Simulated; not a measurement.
# Ligand exchange: SiH(CH3)2Br + CH2ClI → SiH(CH3)2I + CH2BrCl

Species: SiH(CH3)2Br, singlet; CH2ClI (chloroiodomethane) `ClCI`, singlet; SiH(CH3)2I, singlet; CH2BrCl (bromochloromethane) `ClCBr`, singlet. The partners trade Br for I: Si–Br and C–I bonds give way to Si–I and C–Br.

Shapes, held fixed at every level: PBE0-D4/def2-TZVP. Programs: an electronic-structure code. The zero-point and thermal change to 298 K, harmonic and unscaled (PBE0-D4/def2-TZVP), is +0.7 kJ/mol.

Problem. Estimate ΔH(298 K) of this reaction.

Solution. The highest level, CCSD(T)/def2-TZVPP, gives ΔH(298 K) = +18.6 kJ/mol; the levels span +16.6 to +18.6. The column of differences is taken from that level and isn't an error. No measured value is set beside it here. For atoms past krypton def2 sets carry core potentials with scalar relativity. Relativity is left out for Br unless named. Correlated rows may include outer-core shells of Br, I, which these sets cover unevenly.

| level | kind | ΔH(298 K) (kJ/mol) | less CCSD(T)/def2-TZVPP |
| --- | --- | --- | --- |
| HF/def2-TZVPP | Hartree–Fock | +17.9 | -0.7 |
| r2SCAN-D4/def2-TZVPP | meta-GGA | +17.8 | -0.8 |
| r2SCAN0-D4/def2-TZVPP | global hybrid | +16.7 | -1.9 |
| wB97X-V/def2-TZVPP | range-separated hybrid | +16.9 | -1.7 |
| MP2/def2-SVP | perturbation theory | +16.6 | -2.0 |
| MP2/def2-TZVPP | perturbation theory | +17.5 | -1.1 |
| CCSD(T)/def2-TZVPP | coupled cluster or CI | +18.6 | 0.0 |

Run times: 24 timed runs behind this (inputs of 5 to 11 atoms) took 0.6 s to 3.8 min of wall time each (median 5.4 s), on 4 threads of various Arm Neoverse and Intel Xeon processors. For example: CCSD(T)/def2-SVP single point (4 runs), 0.6 to 7 s each; PBE0-D4/def2-TZVP vibrational analysis (4 runs), 15 s to 2.9 min each. Each time covers all that its run computed. The hosts were shared with other jobs. The program was a development build.
